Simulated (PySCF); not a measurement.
Atomic charges against the basis set

C6H8NP.
Geometry (PBE0-D3(BJ)/def2-SVP, Å), atoms numbered from 1 in this order:
```xyz
16
C6H8NP angstrom
C     -2.393   -0.978    0.156
C     -1.279    0.019    0.031
C     -1.575    1.359   -0.292
N     -0.705    2.341   -0.396
P      0.925    2.193   -0.179
C      1.146    0.502    0.190
C      2.531   -0.028    0.432
C      0.046   -0.361    0.253
H     -2.048   -1.999   -0.059
H     -2.808   -0.978    1.178
H     -3.221   -0.742   -0.529
H     -2.631    1.616   -0.476
H      3.275    0.782    0.467
H      2.586   -0.582    1.383
H      2.832   -0.722   -0.370
H      0.234   -1.416    0.493
```

PBE0 throughout (PySCF), one geometry, spherical d and f functions. Geometry: PBE0-D3(BJ)/def2-SVP; no solvent, vibrations or thermal averaging. The first 7 of 12 kinds of atom are listed.

Mulliken charges (e):

```csv
basis,functions,C1,C2,C3,N4,P5,C6,C7
pcSseg-0,92,-0.609,-0.304,+0.187,-0.872,+0.946,-0.692,-0.615
cc-pVDZ,156,-0.006,-0.219,+0.149,-0.348,+0.266,-0.321,-0.018
def2-SVP,156,-0.003,-0.183,+0.094,-0.358,+0.356,-0.371,-0.006
aug-cc-pVDZ,260,+0.171,+0.659,+0.513,-0.686,+0.209,-0.685,+0.345
def2-TZVP,302,-0.395,+0.163,-0.087,-0.275,+0.151,+0.039,-0.400
```

IAO charges (e):

| basis | functions | C1 | C2 | C3 | N4 | P5 | C6 | C7 |
| --- | --- | --- | --- | --- | --- | --- | --- | --- |
| pcSseg-0 | 92 | -0.429 | -0.014 | -0.018 | -0.450 | +0.452 | -0.217 | -0.423 |
| cc-pVDZ | 156 | -0.422 | -0.002 | -0.004 | -0.485 | +0.492 | -0.211 | -0.419 |
| def2-SVP | 156 | -0.410 | -0.005 | -0.002 | -0.488 | +0.500 | -0.216 | -0.407 |
| aug-cc-pVDZ | 260 | -0.431 | -0.002 | -0.005 | -0.498 | +0.496 | -0.211 | -0.428 |
| def2-TZVP | 302 | -0.433 | -0.004 | -0.002 | -0.514 | +0.526 | -0.226 | -0.430 |

Which scheme is steadiest as the basis changes?

Largest range over the bases for any column: IAO 0.07 e, Mulliken 0.96 e. IAO charges move least and Mulliken charges most, counted in e.

How much do the charges still move between the two largest bases, aug-cc-pVDZ and def2-TZVP?

At most, over all atoms: Mulliken 1.455 e, IAO 0.030 e.

What do the same runs give for the total energy, the frontier levels and the dipole moment?

| basis | energy (Eh) | HOMO (eV) | LUMO (eV) | μ (D) |
| --- | --- | --- | --- | --- |
| pcSseg-0 | -628.0282 | -6.73 | -1.69 | 4.16 |
| cc-pVDZ | -629.0957 | -6.82 | -1.45 | 3.41 |
| def2-SVP | -628.7655 | -6.86 | -1.52 | 3.53 |
| aug-cc-pVDZ | -629.1123 | -6.94 | -1.68 | 3.63 |
| def2-TZVP | -629.1931 | -6.90 | -1.64 | 3.52 |

The dipole is fixed by the density alone, so its range of 0.75 D shows that the density itself changes with the basis, not only its division among atoms.

Wall time of the runs with 16 atoms in the input: PBE0/pcSseg-0 NMR shielding, 9.7 s; PBE0/def2-SVP NMR shielding, 18 s; PBE0/cc-pVDZ NMR shielding, 20 s; PBE0/aug-cc-pVDZ NMR shielding, 47 s; PBE0/def2-TZVP NMR shielding, 55 s. They ran on one thread of Arm Neoverse V1. The times give a sense of scale, and aren't a controlled comparison. The hosts were shared with other jobs.
